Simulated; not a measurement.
Basis sets compared for C8S⁺. The state is a doublet with charge 1. Geometry PBE0-D4/def2-SVP. The program on 4 threads of Arm Neoverse V2 on a shared host; times are rough, and most runs start from earlier orbitals.

Cartesian coordinates in Å:
```
S 1.444 -0.882 -1.965
C -0.697 -1.025 1.322
C -0.968 1.167 1.171
C 0.916 0.658 -1.559
C -0.461 1.862 0.220
C 0.674 -1.552 -0.627
C -1.199 0.038 1.813
C 0.010 -1.697 0.418
C 0.280 1.430 -0.793
```

Another isomer (doublet) lies 1.11 eV lower at PBE0-D4/def2-TZVP; other spin states weren't run for this one.

```
           level  functions  energy (Eh)  HOMO (eV)  LUMO (eV)  wall time
 PBE-D4/def2-SVP        130    -701.4976     -11.52     -10.86        2 s
PBE0-D4/def2-SVP        130    -701.5021     -12.55     -10.08        3 s
```

Problem. Estimate the rows for PBE-D4/def2-TZVP (with forces), PBE0-D4/def2-TZVP.

Solution. 
```json
{"level": "PBE-D4/def2-TZVP (with forces)", "functions": "285", "energy (Eh)": "-701.9702", "HOMO (eV)": "-11.42", "LUMO (eV)": "-10.76", "wall time": "6 s"}
{"level": "PBE0-D4/def2-TZVP", "functions": "285", "energy (Eh)": "-701.9748", "HOMO (eV)": "-12.39", "LUMO (eV)": "-9.92", "wall time": "11 s"}
```
